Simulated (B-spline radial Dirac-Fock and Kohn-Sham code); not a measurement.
## Satellites and hypersatellites of the K lines of Fr⁵⁵⁺

System: the Fr⁵⁵⁺ ion, [Ar] 3d10 4s2 4p2.

Input file task.json (cfg lists n, l and occupation; rrms is the nuclear radius in fm):

```json
{"items": [{
  "Z": 87,
  "q": 55,
  "cfg": [[1, 0, 2], [2, 0, 2], [2, 1, 6], [3, 0, 2], [3, 1, 6], [3, 2, 10], [4, 0, 2], [4, 1, 2]],
  "A": 223,
  "rrms": 5.6951,
  "do": ["binding", "quiet", "double"]
}]}
```

Command: `python xray_run.py task.json out`

The computed values come from a radial atomic solver: Dirac-Fock (average of configuration) total-energy differences with a finite nucleus, the Breit interaction including its frequency dependence, and self-energy and vacuum-polarisation corrections. Each two-hole energy is an average over J within one jj subconfiguration, not an observable level; in light atoms, where LS coupling holds, the j-resolved values are not observed lines, and for a K spectator the Kα1 hypersatellite is nearly forbidden. Electron correlation is not included.

Lines without a spectator: Kα2 (K-L2) 83266.2 eV, Kα1 (K-L3) 86152.9 eV, Kβ3 (K-M2) 97009.4 eV, Kβ1 (K-M3) 97700.0 eV. Shifts in eV with one spectator hole (a dash: not computed, or left out as unreliable):

```
spectator hole      Kα2      Kα1      Kβ3      Kβ1
        K (1s)  +1272.4  +1412.3  +1665.5  +1700.6
    L2 (2p1/2)   +176.2   +249.9        –   +448.5
    L3 (2p3/2)   +110.0   +130.1   +298.6        –
    M2 (3p1/2)        –    +45.4    +83.8   +100.0
    M3 (3p3/2)   +20.35        –    +64.9    +68.5
    M4 (3d3/2)    +7.52    +4.99        –        –
    M5 (3d5/2)    +0.94    +7.00        –        –
```
